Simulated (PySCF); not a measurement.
Zero-point energy (kcal/mol) of eight silicon and germanium compounds: PBE-D3(BJ) beside ωB97X-D3(BJ), computed with PySCF for isolated molecules in the bases named; differences from unrounded values. The eight are the first of their class met in an unordered collection, after screening for sound electronic states; none was chosen by its value. Each level has its own optimised geometry.

```
molecule                                                             basis  ωB97X-D3(BJ)
----------------------------------------------------------------  --------  ------------
H₆O₃Si₂, SMILES O[SiH2][SiH](O)O                                  def2-SVP         44.16
CH₅F₂NSi, SMILES FC(F)[SiH2]N                                     def2-SVP         41.45
SiFCl2Br, SMILES F[Si](Cl)(Cl)Br                                  def2-SVP          5.21
C3H7ClSi, SMILES C[SiH2]/C=C/Cl                                   def2-SVP         55.31
CH6O3Si2, SMILES O=C([SiH2]O)[SiH2]O                              def2-SVP         46.08
CH₈N₂OSi, SMILES N[Si@H](NC)O                                     def2-SVP         65.82
C3H5NSi2, SMILES C1(=N[SiH2][SiH2]1)C#C                           def2-SVP         40.81
bis(fluoromethyl)-hydroxysilane (C₂H₆F₂OSi), SMILES FC[SiH](O)CF  def2-SVP         52.23
```

Problem. Estimate the PBE-D3(BJ) values and say how PBE-D3(BJ) differs from ωB97X-D3(BJ) over the set. (An estimate is asked for; the answer gives what the named calculation found.)

Solution. 
```json
[
 {"molecule": "H₆O₃Si₂, SMILES O[SiH2][SiH](O)O", "PBE-D3(BJ)": "42.14", "difference": "-2.02"},
 {"molecule": "CH₅F₂NSi, SMILES FC(F)[SiH2]N", "PBE-D3(BJ)": "39.71", "difference": "-1.74"},
 {"molecule": "SiFCl2Br, SMILES F[Si](Cl)(Cl)Br", "PBE-D3(BJ)": "4.92", "difference": "-0.29"},
 {"molecule": "C3H7ClSi, SMILES C[SiH2]/C=C/Cl", "PBE-D3(BJ)": "53.02", "difference": "-2.29"},
 {"molecule": "CH6O3Si2, SMILES O=C([SiH2]O)[SiH2]O", "PBE-D3(BJ)": "43.81", "difference": "-2.27"},
 {"molecule": "CH₈N₂OSi, SMILES N[Si@H](NC)O", "PBE-D3(BJ)": "63.37", "difference": "-2.46"},
 {"molecule": "C3H5NSi2, SMILES C1(=N[SiH2][SiH2]1)C#C", "PBE-D3(BJ)": "38.38", "difference": "-2.42"},
 {"molecule": "bis(fluoromethyl)-hydroxysilane (C₂H₆F₂OSi), SMILES FC[SiH](O)CF", "PBE-D3(BJ)": "50.02", "difference": "-2.21"}
]
```
PBE-D3(BJ) lies below ωB97X-D3(BJ) in 8 and above it in 0 of the eight; the mean signed difference is -1.96 and the largest -2.46 kcal/mol.
